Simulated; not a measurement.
Problem. Charge is removed step by step from the 4s1/2 level of the lawrencium ion Lr68+, starting from [Ar] 3d10 4s2 4p5. Method: Dirac Kohn-Sham, PBE, spin-unpolarised, spherical densities, point nucleus; open shells fill j = l - 1/2 first; computed with a radial shooting solver on a logarithmic mesh with Libxc functionals. At the starting occupation the eigenvalue is -5814.8 eV. Estimate the energy to remove one whole electron from this level, the eigenvalue at the end, and how far E(n) bends from a straight line.

Solution. Delta-SCF 5862.4 eV; final eigenvalue -5910.0 eV; the deviation from the straight line is -11.895 eV at 0.5 electron removed, the largest on the grid computed. Slater's transition state (half an electron removed) gives 5862.4 eV. Integrating minus the eigenvalue over the occupation (Janak's theorem) gives 5862.4 eV. The mean slope of the eigenvalue, de/dn, is 95.2 eV per electron.

Cost: 11 timed runs behind this needed 0.1 s of wall time each, on one thread (processor not recorded).
